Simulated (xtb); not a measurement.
Relaxation of FH5OSi2 (intended: SMILES O[SiH2][SiH2]F; flat 2D drawing with 0.05 A of noise). Method: GFN2-xTB (xtb).

```bash
xtb start.xyz --gfn 2 --chrg 0 --uhf 0 --ohess vtight --cycles 600 --iterations 500
```

```xyz
9

O     -0.638098    -1.515472     1.674846
Si    -0.167744    -0.482999     0.415124
Si     0.152587     0.968059    -0.956760
F      0.566718     2.048444    -2.232305
H      0.037607    -2.252241     2.181033
H      1.138208    -0.881246     0.345367
H     -1.539057     0.196568     0.450390
H      1.553891     0.477775    -1.036055
H     -1.104028     1.441241    -0.841800
```

Output:

```
   -------------------------------------------------
          |                Calculation Setup                |
           -------------------------------------------------

          program call               : xtb start.xyz --gfn 2 --chrg 0 --uhf 0 --ohess vtight --cycles 600 --iterations 500
          coordinate file            : start.xyz


           -------------------------------------------------
          |                 G F N 2 - x T B                 |
           -------------------------------------------------

        Reference                      10.1021/acs.jctc.8b01176
      * Hamiltonian:
        H0-scaling (s, p, d)           1.850000    2.230000    2.230000
        zeta-weighting                 0.500000
      * Dispersion:
        s8                             2.700000
        a1                             0.520000
        a2                             5.000000
        s9                             5.000000
      * Repulsion:
        kExp                           1.500000    1.000000
        rExp                           1.000000
      * Coulomb:
        alpha                          2.000000
        third order                    shell-resolved
        anisotropic                    true
        a3                             3.000000
        a5                             4.000000
        cn-shift                       1.200000
        cn-exp                         4.000000
        max-rad                        5.000000


          ...................................................
          :                      SETUP                      :
          :.................................................:
          :  # basis functions                  33          :
          :  # atomic orbitals                  31          :
          :  # shells                           15          :
          :  # electrons                        26          :
          :  max. iterations                   500          :
          :  Hamiltonian                  GFN2-xTB          :
          :  restarted?                      false          :
          :  GBSA solvation                  false          :
          :  PC potential                    false          :
          :  electronic temp.          300.0000000     K    :
          :  accuracy                    1.0000000          :
          :  -> integral cutoff          0.2500000E+02      :
          :  -> integral neglect         0.1000000E-07      :
          :  -> SCF convergence          0.1000000E-05 Eh   :
          :  -> wf. convergence          0.1000000E-03 e    :
          :  Broyden damping             0.4000000          :
          :  net charge                          0          :
          :  unpaired electrons                  0          :
          ...................................................

 iter      E             dE          RMSdq      gap      omega  full diag
   1    -14.7003841 -0.147004E+02  0.153E+01    1.21       0.0  T
   2    -14.8134745 -0.113090E+00  0.110E+01    0.77       1.0  T
   3    -14.8251529 -0.116785E-01  0.579E+00    0.42       1.0  T
   4    -14.8273378 -0.218484E-02  0.334E+00    0.56       1.0  T
   5    -14.8282320 -0.894230E-03  0.396E-01    0.81       1.0  T
   6    -14.8282078  0.242476E-04  0.229E-01    0.78       1.0  T
   7    -14.8283296 -0.121813E-03  0.101E-01    0.79       1.0  T
   8    -14.8283313 -0.175618E-05  0.125E-01    0.81       1.0  T
   9    -14.8283324 -0.107379E-05  0.762E-02    0.79       1.0  T
  10    -14.8283404 -0.800633E-05  0.151E-02    0.80       2.2  T
  11    -14.8283405 -0.522927E-07  0.483E-03    0.80       6.9  T
  12    -14.8283404  0.135487E-07  0.528E-03    0.80       6.3  T
  13    -14.8283405 -0.158898E-07  0.383E-04    0.80      87.1  T
  14    -14.8283405 -0.239760E-09  0.446E-04    0.80      74.8  T

   *** convergence criteria satisfied after 14 iterations ***

         #    Occupation            Energy/Eh            Energy/eV
      -------------------------------------------------------------
         1        2.0000           -0.8112867             -22.0762
       ...           ...                  ...                  ...
         7        2.0000           -0.4733085             -12.8794
         8        2.0000           -0.4658875             -12.6774
         9        2.0000           -0.4587357             -12.4828
        10        2.0000           -0.4482052             -12.1963
        11        2.0000           -0.4283213             -11.6552
        12        2.0000           -0.4035960             -10.9824
        13        2.0000           -0.3216842              -8.7535 (HOMO)
        14        0.0000           -0.2923768              -7.9560 (LUMO)
        15                         -0.2162159              -5.8835
        16                         -0.1565449              -4.2598
        17                         -0.1088730              -2.9626
        18                         -0.1069238              -2.9095
[...]
                             3 Si   0.814
     3  14 Si   3.783 --     4 F    1.090     8 H    0.895     9 H    0.893
                             2 Si   0.814
     4   9 F    1.151 --     3 Si   1.090
     5   1 H    0.914 --     1 O    0.894
     6   1 H    0.989 --     2 Si   0.885
     7   1 H    0.992 --     2 Si   0.893
     8   1 H    0.991 --     3 Si   0.895
     9   1 H    0.990 --     3 Si   0.893
 ---------------------------------------------------------------------------

Topologies differ in total number of bonds
Writing topology from bond orders to xtbtopo.mol

molecular dipole:
                 x           y           z       tot (Debye)
 q only:       -0.464      -0.533      -0.114
   full:       -0.565      -0.688      -0.170       2.303
molecular quadrupole (traceless):
                xx          xy          yy          xz          yz          zz
 q only:       -2.409      -1.514       3.274       4.533       2.757      -0.865
  q+dip:       -3.758      -2.651       5.012       5.118       3.578      -1.254
   full:       -3.163      -1.247       5.086       4.876       3.490      -1.924

           -------------------------------------------------
          |                Geometry Summary                 |
           -------------------------------------------------

      molecular mass/u    :       96.2085093
   center of mass at/Å    :        0.2305646       0.1929995      -0.0814611
  moments of inertia/u·Å² :        0.4262257E+02   0.2454017E+03   0.2746593E+03
rotational constants/cm⁻¹ :        0.3955095E+00   0.6869402E-01   0.6137652E-01
Molecule has no symmetry elements
It seems to be the C1 point group

 * 8 selected distances

     #   Z          #   Z                                           value/Å
     1   8 O        2  14 Si                                      1.6309501
     2  14 Si       3  14 Si                                      2.2983025 (max)
     3  14 Si       4   9 F                                       1.6162876
     1   8 O        5   1 H                                       0.9519607 (min)
     2  14 Si       6   1 H                                       1.4720844
     2  14 Si       7   1 H                                       1.4610893
     3  14 Si       8   1 H                                       1.4622060
     3  14 Si       9   1 H                                       1.4668288

 * 5 distinct bonds (by element types)

   Z      Z             #   av. dist./Å        max./Å        min./Å
   1 H    8 O           1     0.9519607     0.9519607     0.9519607
   1 H   14 Si          4     1.4655521     1.4720844     1.4610893
   8 O   14 Si          1     1.6309501     1.6309501     1.6309501
   9 F   14 Si          1     1.6162876     1.6162876     1.6162876
  14 Si  14 Si          1     2.2983025     2.2983025     2.2983025

           -------------------------------------------------
          |               Frequency Printout                |
           -------------------------------------------------
 projected vibrational frequencies (cm⁻¹)
eigval :       -0.00    -0.00    -0.00    -0.00    -0.00     0.00
eigval :       33.47   134.51   198.41   244.08   358.77   466.21
eigval :      477.34   594.26   615.24   699.52   749.50   767.38
eigval :      779.33   804.47   831.92   882.57  2170.22  2215.08
eigval :     2266.90  2274.17  3687.47
 reduced masses (amu)
   1: 22.36   2: 21.71   3: 19.68   4: 22.00   5: 19.60   6: 17.40   7: 16.78   8: 19.42
   9: 18.83  10:  3.55  11:  3.23  12:  9.25  13: 23.13  14:  2.60  15:  1.82  16:  3.32
  17:  3.54  18:  5.44  19:  2.49  20: 19.05  21:  4.65  22: 19.45  23:  1.90  24:  2.00
  25:  1.70  26:  1.84  27:  1.89
 IR intensities (km·mol⁻¹)
   1:  0.23   2:  0.28   3:  0.32   4:  0.51   5:  0.41   6:  2.56   7:  1.85   8:  9.05
   9:  5.34  10:121.53  11: 59.92  12:  0.88  13:  0.48  14: 41.44  15: 30.95  16:563.56
  17: 26.91  18:546.01  19:233.56  20:219.62  21: 16.15  22:179.05  23:290.23  24:350.92
  25:242.63  26:349.31  27: 12.13
 Raman intensities (Ä⁴*amu⁻¹)
   1:  0.00   2:  0.00   3:  0.00   4:  0.00   5:  0.00   6:  0.00   7:  0.00   8:  0.00
   9:  0.00  10:  0.00  11:  0.00  12:  0.00  13:  0.00  14:  0.00  15:  0.00  16:  0.00
  17:  0.00  18:  0.00  19:  0.00  20:  0.00  21:  0.00  22:  0.00  23:  0.00  24:  0.00
  25:  0.00  26:  0.00  27:  0.00
 output can be read by thermo (or use thermo option).
 writing <g98.out> molden fake output.
 recommended (thermochemical) frequency scaling factor: 1.0
           -------------------------------------------------
          |             Thermodynamic Functions             |
           -------------------------------------------------

c1  symmetry found (for desy threshold:  0.10E+00) used in thermo

          ...................................................
          :                      SETUP                      :
          :.................................................:
          :  # frequencies                          21      :
          :  # imaginary freq.                       0      :
          :  linear?                             false      :
          :  only rotor calc.                    false      :
          :  symmetry                               c1      :
          :  rotational number                       1      :
          :  scaling factor                  1.0000000      :
          :  rotor cutoff                   50.0000000 cm⁻¹ :
          :  imag. cutoff                  -20.0000000 cm⁻¹ :
          :.................................................:

    mode    ω/cm⁻¹     T·S(HO)/kcal·mol⁻¹    T·S(FR)/kcal·mol⁻¹   T·S(vib)
   ------------------------------------------------------------------------
       1     33.47    -1.67335 ( 16.72%)    -1.17468 ( 83.28%)    -1.25805
       2    134.51    -0.85883 ( 98.13%)    -0.76319 (  1.87%)    -0.85704
       3    198.41    -0.64037 ( 99.60%)    -0.64811 (  0.40%)    -0.64040
       4    244.08    -0.52860 ( 99.82%)    -0.58676 (  0.18%)    -0.52871
   ------------------------------------------------------------------------

   temp. (K)  partition function   enthalpy   heat capacity  entropy
                                   cal/mol     cal/K/mol   cal/K/mol   J/K/mol
 298.15  VIB   65.4                 2725.020     17.643     16.051
         ROT  0.129E+06              888.752      2.981     26.373
         INT  0.847E+07             3613.772     20.624     42.424
         TR   0.913E+27             1481.254      4.968     39.585
         TOT                        5095.0261    25.5919    82.0089   343.1254

       T/K    H(0)-H(T)+PV         H(T)/Eh          T*S/Eh         G(T)/Eh
   ------------------------------------------------------------------------
    298.15    0.811944E-02    0.565324E-01    0.389651E-01    0.175673E-01
   ------------------------------------------------------------------------

         :::::::::::::::::::::::::::::::::::::::::::::::::::::
         ::                  THERMODYNAMIC                  ::
         :::::::::::::::::::::::::::::::::::::::::::::::::::::
         :: total free energy         -14.897171769153 Eh   ::
         ::.................................................::
         :: total energy              -14.914739037591 Eh   ::
         :: zero point energy           0.048412920790 Eh   ::
         :: G(RRHO) w/o ZPVE           -0.030845652351 Eh   ::
         :: G(RRHO) contrib.            0.017567268439 Eh   ::
         :::::::::::::::::::::::::::::::::::::::::::::::::::::

optimized geometry written to: xtbopt.xyz


           -------------------------------------------------
          | TOTAL ENERGY              -14.914739037591 Eh   |
          | TOTAL ENTHALPY            -14.858206675896 Eh   |
          | TOTAL FREE ENERGY         -14.897171769153 Eh   |
          | GRADIENT NORM               0.000080532322 Eh/α |
          | HOMO-LUMO GAP               4.428498133695 eV   |
           -------------------------------------------------
```

The run did not converge; its last values are not results. Cause: the optimiser ran out of steps.
